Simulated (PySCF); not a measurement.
C3H8FN2Si (doublet state).
Cartesian coordinates in Å at the GFN2-xTB level; atoms count from 1:
```
atom  x, y, z in Å
C1    -1.7458   -0.4927    0.4477
C2    -0.7543    0.2039   -0.5037
C3     0.2172   -0.7578   -1.0942
N4     1.5069   -0.5674   -0.6372
Si5    1.6349    0.6935    0.5304
F6     2.7451    1.7809    0.1090
N7     0.0454    1.1983    0.1872
H8    -2.3350   -1.2250   -0.0974
H9    -2.4199    0.2360    0.8942
H10   -1.1961   -0.9953    1.2401
H11   -1.3416    0.7057   -1.2906
H12   -0.0844   -1.7122   -1.4819
H13    2.1917   -1.2572   -0.8889
H14    2.0148    0.3052    1.8782
H15   -0.4834    1.8924    0.6850
```

The hyperfine couplings belong to this conformer and change with its torsions.

The species is `C[C@@H]1[CH]N[Si@@H](F)N1` [radical].

Level of theory: UKS B3LYP, pcH-1 on C F H N Si, non-relativistic, mean-field spin-orbit, GIAO (PySCF). Geometry: GFN2-xTB, one conformer, isolated molecule. The geometry wasn't refined by DFT: couplings that depend on bond lengths, twists or pyramidal angles can differ widely from those at the functional's own minimum. No stability test was run, so a lower SCF solution isn't excluded.

Mulliken spin populations: C1 +0.031, C2 -0.060, C3 +0.854, N4 +0.147, Si5 +0.022, F6 0.000, N7 +0.001, H8 -0.001, H9 +0.013, H10 -0.001, H11 +0.030, H12 -0.033, H13 -0.007, H14 +0.005, H15 0.000.

(1) What dipolar couplings does the calculation give for H8, H9, H10, H11, H14, H15?

(2) Estimate them with point dipoles: put each population ρk at its nucleus, leave out the nucleus itself and the atom bound to it, and sum T = Σ [ρk/(2S)]·C·(3 n nᵀ − 1)/r³ with C = μ0 gₑ μB g_N μN/(4π h) = 79.06 MHz Å³.

(3) If all the spin sat on C3, T∥ = 2C/r³. What distance does the computed T3 of H15 then imply?

Answers

(1) 
```csv
atom,position,distance from C3 (Å),T1 (MHz),T2,T3
H8,"γ, 3 bonds from C3",2.78,-3.86,-2.23,6.08
H9,"γ, 3 bonds from C3",3.45,-2.68,-1.74,4.42
H10,"γ, 3 bonds from C3",2.74,-4.36,-1.83,6.19
H11,"β, 2 bonds from C3",2.15,-4.98,-4.19,9.17
H14,"γ, 3 bonds from C3",3.63,-2.31,-1.52,3.84
H15,"γ, 3 bonds from C3",3.27,-1.84,-1.37,3.21
```

(2) 
| atom | T1 (MHz) | T2 | T3 | T3, computed | difference in T3 (%) |
| --- | --- | --- | --- | --- | --- |
| H8 | -2.97 | -2.83 | 5.80 | 6.08 | -5 |
| H9 | -1.50 | -1.30 | 2.80 | 4.42 | -37 |
| H10 | -3.36 | -2.95 | 6.31 | 6.19 | +2 |
| H11 | -7.26 | -6.54 | 13.80 | 9.17 | +51 |
| H14 | -1.93 | -1.77 | 3.70 | 3.84 | -4 |
| H15 | -1.93 | -1.63 | 3.55 | 3.21 | +11 |

In T3 the estimate is closest for H10 (+2 %, 2.74 Å from C3) and worst for H11 (+51 %, 2.15 Å).

(3) r = (2 × 79.06/3.21)^(1/3) = 3.67 Å, against 3.27 Å in the structure.

Timing: the PySCF run behind this (15 atoms in its input) took 82 s (wall time) on one thread of Arm Neoverse V1, with a peak memory of 0.97 GiB. The host was shared, so the time is rough.
